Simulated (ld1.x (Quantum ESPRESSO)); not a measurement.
# Configuration tests for Pa (RRKJ)

| Quantity | Value |
| --- | --- |
| Element | protactinium |
| Generator | ld1.x (Quantum ESPRESSO) 7.5 |
| Type | norm-conserving RRKJ (Kleinman–Bylander form) |
| Functional | PBE |
| Relativity | scalar-relativistic |
| Frozen core | [Xe] 4f14 5d10 6s2 |
| Valence charge | 11 |
| Reference configuration | 5f3 6p6 6d0 7s2 7p0 |
| Partial waves | 6p (bound): rc 3.20 bohr; 6d (bound, empty): rc 3.20 bohr; 5f (bound): rc 1.30 bohr; 7s (bound): rc 3.20 bohr |
| Local potential | the s channel |
| Core correction | a·sin(br)/r model core inside 1.25 bohr |
| rho0 | 0.01 |

Energies are relative to the spin-unpolarised reference configuration 5f3 6p6 6d0 7s2 7p0; without spin polarisation the order of configurations can differ from experiment.

```
valence configuration  charge  ΔE all-electron (eV)  error AE − PS (meV)
  5f2 6p6 6d1 7s2 7p0       0                -0.798                 -133
  5f2 6p6 6d1 7s1 7p0      +1                 5.790                  -91
  5f2 6p6 6d1 7s0 7p2       0                 5.555                 -685
  5f2 6p6 6d1 7s1 7p1       0                 2.293                 -354
  5f2 6p5 6d1 7s2 7p0      +1                25.868                 -634
```

What are ΔE and the potential's error for 5f2 6p6 6d1 7s0 7p0?

ΔE = 17.615 eV all-electron; the error (AE − PS) is -76 meV.

What are ΔE and the potential's error for 5f3 6p6 6d1 7s0 7p0?

ΔE = 7.877 eV all-electron; the error (AE − PS) is -39 meV.

Levels in the configuration 5f3 6p6 6d1 7s0 7p0:

```json
{"level": "5f", "all-electron (eV)": "-4.830", "pseudo (eV)": "-4.714"}
{"level": "6p", "all-electron (eV)": "-25.457", "pseudo (eV)": "-25.373"}
{"level": "6d", "all-electron (eV)": "-6.261", "pseudo (eV)": "-6.272"}
```

Cost: the run behind this took 2.8 s on one thread (processor not recorded).
